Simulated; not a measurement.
Species: neutral aluminium. Configuration: [Ne] 3s2 3d1 (not the ground configuration). All-electron calculation, Dirac Kohn-Sham, Wu-Cohen GGA, spin-unpolarised, spherical densities, finite nucleus; open shells fill j = l - 1/2 first; Fermi nuclear charge, rms radius 3.061 fm. Program: a radial shooting solver on a logarithmic mesh with Libxc functionals.

X-ray form factor f0, the Fourier transform of the density (f0(0) = 13):

sin(theta)/lambda (1/angstrom)  f0 (electrons)
0.05                                    11.885
0.1                                     10.957
0.15                                    10.050
0.2                                      9.210
0.25                                     8.494
0.3                                      7.871
0.4                                      6.737
0.5                                      5.667
0.6                                      4.697
0.8                                      3.223
1                                        2.340
1.25                                     1.767
1.5                                      1.485
2                                        1.195

Cost: the run behind this took 0.11 s on one thread (processor not recorded).
